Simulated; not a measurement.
Reactions of `O[SiH](O)C[SiH2]F`.

Gas-phase electronic energies from the program, PBE0-D4/def2-TZVP geometries. CCSD(T)/CBS is the MP2 limit (def2-TZVPP, def2-QZVPP) plus CCSD(T) − MP2 in def2-TZVPP, frozen cores. This one scheme is used for every species. Functionals use def2-TZVPP. B3LYP here is the variant with VWN-RPA as its local correlation; programs differ in this. For Ge outer-core shells are correlated without core-valence functions, which leaves a few kJ/mol of doubt a bond. Scalar relativity is left out up to krypton. Each species was taken in one conformer, which may not be the lowest.

```json
{"reaction": "`O[SiH](O)C[SiH2]F` + `OCO` → `OCO[SiH2]F` + `C[SiH](O)O`", "CCSD(T)/CBS(def2) (eV)": "?"}
{"reaction": "`O[SiH](O)C[SiH2]F` + CH₄ → `CC[SiH2]F` + `O[SiH2]O`", "CCSD(T)/CBS(def2) (eV)": "?"}
{"reaction": "`O[SiH](O)C[SiH2]F` + `N[Si](F)(F)F` → `O[SiH](O)N[Si](F)(F)F` + `C[SiH2]F`", "CCSD(T)/CBS(def2) (eV)": "-0.65"}
{"reaction": "`O[SiH](O)C[SiH2]F` + CH₃OH → `CO[SiH](O)O` + `C[SiH2]F`", "CCSD(T)/CBS(def2) (eV)": "-1.03"}
{"reaction": "`O[SiH](O)C[SiH2]F` + silanol → `O[SiH2]C[SiH](O)O` + `F[SiH3]`", "CCSD(T)/CBS(def2) (eV)": "0.01"}
{"reaction": "`O[SiH](O)C[SiH2]F` + `F[SiH](F)S` → `F[SiH2]S[SiH](F)F` + `C[SiH](O)O`", "CCSD(T)/CBS(def2) (eV)": "-0.50"}
{"reaction": "`O[SiH](O)C[SiH2]F` + `BN[SiH3]` → `BN([SiH3])[SiH2]F` + `C[SiH](O)O`", "CCSD(T)/CBS(def2) (eV)": "-0.41"}
{"reaction": "`O[SiH](O)C[SiH2]F` + `[NH2][GeH2][OH]` → `[OH][GeH2][NH][SiH](O)O` + `C[SiH2]F`", "CCSD(T)/CBS(def2) (eV)": "?"}
{"reaction": "`O[SiH](O)C[SiH2]F` + `N[SiH](Cl)Cl` → `O[SiH](O)N[SiH](Cl)Cl` + `C[SiH2]F`", "CCSD(T)/CBS(def2) (eV)": "-0.62"}
{"reaction": "`O[SiH](O)C[SiH2]F` + `FC[SiH3]` → `FC[SiH2][SiH2]F` + `C[SiH](O)O`", "CCSD(T)/CBS(def2) (eV)": "0.32"}
```

Q: Fill in the missing values. (Estimate.)

A: The calculation gave: `O[SiH](O)C[SiH2]F` + `OCO` → `OCO[SiH2]F` + `C[SiH](O)O`: -0.88 eV; `O[SiH](O)C[SiH2]F` + CH₄ → `CC[SiH2]F` + `O[SiH2]O`: +0.87 eV; `O[SiH](O)C[SiH2]F` + `[NH2][GeH2][OH]` → `[OH][GeH2][NH][SiH](O)O` + `C[SiH2]F`: -0.83 eV.

Largest T1 diagnostic: 0.012, for `BN([SiH3])[SiH2]F`.

Wall-clock times of runs on species here (5 to 14 atoms): PBE0-D4/def2-TZVPP single point (25 runs), 0.25 to 16 s each on 2 to 4 threads, plus one NVIDIA H100 GPU for 5 of the runs; PBE0-D4/def2-TZVP vibrational analysis (18 runs), 1.7 s to 4.2 min each on 2 to 4 threads, plus one NVIDIA H100 GPU for 2 of the runs. They ran on various AMD EPYC, Arm Neoverse and Intel Xeon processors (where recorded). Some hosts and some GPUs were shared, so the times are rough. The program was a development build.
